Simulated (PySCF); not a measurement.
Species: Cu(CO)Ph, C7H5CuO (singlet state).
SMILES: `[O+]#[C-]->[Cu][c]1ccccc1`

The closed-shell ground state was solved at several levels (PySCF, density fitting, gas phase, non-relativistic). Isolated species at its PBE0-D3(BJ)/def2-SVP geometry, gas phase.

| level | basis functions | total energy (Eh) | HOMO (eV) | LUMO (eV) | gap (eV) | dipole (D) |
| --- | --- | --- | --- | --- | --- | --- |
| PBE/pcJ-1 (pcSseg-1 on Cu) | 311 | -1984.6937 | -5.63 | -3.18 | 2.45 | 2.81 |
| B3LYP/pcSseg-1 (pcSseg-2 on Cu) | 234 | -1985.5679 | -6.35 | -2.56 | 3.79 | 3.38 |
| PBE/pcSseg-1 (pcSseg-2 on Cu) | 234 | -1984.8635 | -5.69 | -3.22 | 2.47 | 2.76 |
| PBE0/pcSseg-1 (pcSseg-2 on Cu) | 234 | -1984.8514 | -6.56 | -2.32 | 4.24 | 3.56 |

Question: Estimate the row for wB97X-D/def2-SVPD, a basis of 237 functions; the other rows only guide the guess.

Answer: Total energy -1984.9516 Eh, HOMO -8.26 eV, LUMO -0.70 eV, gap 7.56 eV, dipole 3.90 D.

Question: Over all these levels, which gives the widest orbital gap and which the narrowest?

Answer: wB97X-D/def2-SVPD (range-separated hybrid) has the widest, 7.56 eV, and PBE/pcJ-1 (pcSseg-1 on Cu) (GGA) the narrowest, 2.45 eV. Functional and basis both differ between the two, so the spread mixes both effects.

Question: In the pcSseg-1 (pcSseg-2 on Cu) basis, how does the gap go with the fixed share of exact exchange?

Answer: PBE (0 %) 2.47 eV; B3LYP (20 %) 3.79 eV; PBE0 (25 %) 4.24 eV. Each rise in the share widens the gap here.

Question: How far do the dipole and the HOMO energy spread over the levels?

Answer: The dipole runs from 2.76 to 3.90 D (mean 3.28 D) and the HOMO from -8.26 to -5.63 eV.

wB97X-D is run here without its empirical dispersion term; that term would change no orbital, density or response property at a fixed geometry.

Wall time of the runs with 14 atoms in the input: B3LYP/pcSseg-1 Cu:pcSseg-2 NMR shielding, 49 s; PBE0/pcSseg-1 Cu:pcSseg-2 NMR shielding, 61 s; PBE/pcJ-1 Cu:pcSseg-1 indirect spin-spin coupling, 79 s; TDDFT wB97X-D/def2-SVPD, 93 s; PBE/pcSseg-1 Cu:pcSseg-2 NMR shielding, 3.2 min. They ran on one thread of Arm Neoverse V1. The times give a sense of scale, and aren't a controlled comparison. The hosts were shared with other jobs.
